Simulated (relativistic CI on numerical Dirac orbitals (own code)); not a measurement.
# Line list: Electric-dipole lines, Md XXV

Computed by Dirac-Coulomb-Breit CI, KLI orbitals optimised for each configuration, model QED (radiative potential, 1s self-energy scaled to tabulated hydrogen-like ionisation energies), unscaled Slater integrals (own radial code, finite nucleus).

CI space (outside the closed core [Kr] 4d10): 4f¹⁴5s²5p⁶5d⁹, 4f¹⁴5s²5p⁶5d⁸5f, 4f¹⁴5s²5p⁵5d¹⁰, 4f¹⁴5s²5p⁶5d⁸6s, 4f¹⁴5s²5p⁶5d⁸5g, 4f¹⁴5s5p⁶5d¹⁰, 4f¹⁴5s²5p⁵5d⁹5f, 4f¹⁴5s²5p⁶5d⁸6p, 4f¹⁴5s²5p⁶5d⁷5f6s, 4f¹⁴5s²5p⁶5d⁷6s6p, 4f¹⁴5s²5p⁵5d⁹5g, 4f¹⁴5s²5p⁶5d⁸6d, 4f¹⁴5s5p⁶5d⁹5f, 4f¹⁴5s²5p⁵5d⁹6s, 4f¹⁴5s²5p⁶5d⁷5f5g, 4f¹⁴5s²5p⁶5d⁸7s, 4f¹⁴5s²5p⁶5d⁸6f, 4f¹⁴5s²5p⁶5d⁸7p, 4f¹⁴5s²5p⁵5d⁹6d, 4f¹⁴5s²5p⁶5d⁸7f, 4f¹⁴5s²5p⁶5d⁸8p, 4f¹³5s²5p⁶5d¹⁰, 4f¹⁴5s5p⁶5d⁸6s6p, 4f¹⁴5s²5p⁶5d⁷6s², 4f¹⁴5s²5p⁶5d⁶5f6s², 4f¹⁴5s²5p⁶5d⁶5g6s², 4f¹⁴5s²5p⁵5d⁷5f6s², 4f¹⁴5p⁶5d¹⁰6s, 4f¹⁴5p⁵5d¹⁰5f6s. Double excitations out of closed p, d and f shells are left out; levels of such configurations are missing from the list, as are those of other unlisted configurations, and high levels can miss mixing partners.

```
λ vac (nm)                         Lower                          Upper   A (s⁻¹)  log gf  S velocity/length
    4.1519       4f¹⁴5s²5p⁶5d⁹ ²D5/2 [1]   4f¹⁴5s²5p⁵5d⁹6s ²F°7/2 [178]  1.39e+12    0.46               0.82
    4.8491       4f¹⁴5s²5p⁶5d⁹ ²D3/2 [2]    4f¹⁴5s²5p⁵5d¹⁰ ²P°1/2 [146]  6.45e+12    0.66               0.89
    5.8750       4f¹⁴5s²5p⁶5d⁹ ²D5/2 [1]   4f¹⁴5s²5p⁶5d⁸6p ²F°7/2 [111]  2.54e+12    1.02               0.74
    5.8851       4f¹⁴5s²5p⁶5d⁹ ²D5/2 [1]   4f¹⁴5s²5p⁶5d⁸6p ²P°3/2 [110]  2.42e+12    0.70               0.74
    5.9161       4f¹⁴5s²5p⁶5d⁹ ²D3/2 [2]   4f¹⁴5s²5p⁶5d⁸6p ²D°3/2 [116]  3.04e+12    0.81               0.72
    5.9295       4f¹⁴5s²5p⁶5d⁹ ²D5/2 [1]   4f¹⁴5s²5p⁶5d⁸6p ²D°5/2 [109]  2.22e+12    0.85               0.71
    6.0079       4f¹⁴5s²5p⁶5d⁹ ²D3/2 [2]   4f¹⁴5s²5p⁶5d⁸6p ⁴G°5/2 [114]  1.11e+12    0.56               0.73
    6.1965       4f¹⁴5s²5p⁶5d⁹ ²D5/2 [1]   4f¹⁴5s²5p⁶5d⁸5f ²P°3/2 [103]  5.17e+12    1.08               0.68
    6.1993       4f¹⁴5s²5p⁶5d⁹ ²D3/2 [2]   4f¹⁴5s²5p⁶5d⁸5f ²F°5/2 [113]  6.13e+12    1.33               0.69
    6.2066       4f¹⁴5s²5p⁶5d⁹ ²D5/2 [1]   4f¹⁴5s²5p⁶5d⁸5f ²F°7/2 [101]  5.05e+12    1.37               0.69
    6.2731       4f¹⁴5s²5p⁶5d⁹ ²D5/2 [1]    4f¹⁴5s²5p⁶5d⁸5f ²D°5/2 [99]  4.11e+12    1.16               0.63
    6.3471       4f¹⁴5s²5p⁶5d⁹ ²D3/2 [2]   4f¹⁴5s²5p⁶5d⁸5f ²D°3/2 [112]  4.27e+12    1.01               0.62
    6.8714       4f¹⁴5s²5p⁶5d⁹ ²D3/2 [2]   4f¹⁴5s²5p⁶5d⁸5f ²P°1/2 [100]  2.32e+12    0.52               0.56
    7.4617  4f¹⁴5s²5p⁶5d⁸5f ⁴H°11/2 [11]    4f¹⁴5s²5p⁵5d⁹5f ⁴H9/2 [346]  6.97e+11    0.76               0.87
    7.5431  4f¹⁴5s²5p⁶5d⁸5f ⁴I°15/2 [14]   4f¹⁴5s²5p⁵5d⁹5f ⁴H13/2 [341]  8.47e+11    1.00               0.89
    7.8195  4f¹⁴5s²5p⁶5d⁸5f ⁴H°11/2 [11]   4f¹⁴5s²5p⁶5d⁸5g ²I13/2 [271]  4.55e+11    0.77               1.22
    7.9245   4f¹⁴5s²5p⁶5d⁸5f ²I°13/2 [8]   4f¹⁴5s²5p⁶5d⁸5g ²K15/2 [240]  7.29e+11    1.04               1.29
    7.9578  4f¹⁴5s²5p⁶5d⁸5f ⁴H°13/2 [19]   4f¹⁴5s²5p⁶5d⁸5g ⁴I15/2 [269]  6.24e+11    0.98               1.17
    8.0990  4f¹⁴5s²5p⁶5d⁸5f ⁴I°15/2 [14]   4f¹⁴5s²5p⁶5d⁸5g ⁴K17/2 [228]  7.85e+11    1.14               1.29
    16.101     4f¹⁴5s²5p⁶5d⁸6s ⁴F9/2 [9]  4f¹⁴5s²5p⁶5d⁸6p ⁴G°11/2 [115]  1.09e+11    0.71               0.66
```

Terms are leading LS components. Brackets give the number of a level in order of energy, since labels repeat. The list gives strong lines, with weight on those to low levels, among the lowest 400 of 6535 levels, so that lines to higher ones, which can be the strongest, are missing. Levels whose partners in the same complex of configurations lie outside the list can be far off, and so can their lines. Rates are taken at the computed energies, electric ones in the length gauge. A velocity-to-length ratio far from 1 marks an uncertain rate.

At this charge energies of transitions that change n are usually good to better than 1 %, and those within a shell (Δn = 0) to a few per cent.

LS names give the leading component of a level, which can be under half, so a name can repeat, a term be missing and a line seem to break the LS rules.

The run behind this took 8.1 s of wall time on one thread of Intel Xeon 6975P-C (Granite Rapids). The host was shared with other jobs, which can slow a run.
